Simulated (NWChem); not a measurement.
System: C₂H₉BO; SMILES of its parts BC.CO

```xyz
13

B      0.7421    -0.7892    -0.3190
H      0.8830    -0.5341    -1.5072
H      1.7786    -1.1142     0.2446
C     -0.5447    -1.6648     0.0656
H     -0.7230    -1.7513     1.1537
H     -0.3673    -2.6945    -0.2898
H     -1.4889    -1.3406    -0.4062
C     -0.5372     1.5463    -0.1759
O      0.5313     0.7474     0.3205
H     -1.5146     1.0930     0.0454
H     -0.4011     1.5994    -1.2622
H     -0.4713     2.5547     0.2564
H      0.4791     0.6618     1.2814
```
Atoms are numbered in this order, from 1.

Program: NWChem. Pople sets run with spherical d functions. The geometry was optimised at PBE0/def2-SVP. Static field.

```tsv
level	basis functions	isotropic polarisability (bohr³)	anisotropy (bohr³)
PBE0/6-31G*	74	40.8	5.3
PBE0/6-31+G*	90	46.6	5.1
PBE0/def2-SVP	101	42.9	5.1
PBE0/def2-SVPD	155	51.0	6.6
PBE0/def2-TZVP	178	48.9	6.3
PBE0/aug-cc-pVDZ	173	[?]	6.9
```

**Question.** What belongs in the gaps?

**Answer.** 
- PBE0/aug-cc-pVDZ, isotropic polarisability (bohr³): 52.1
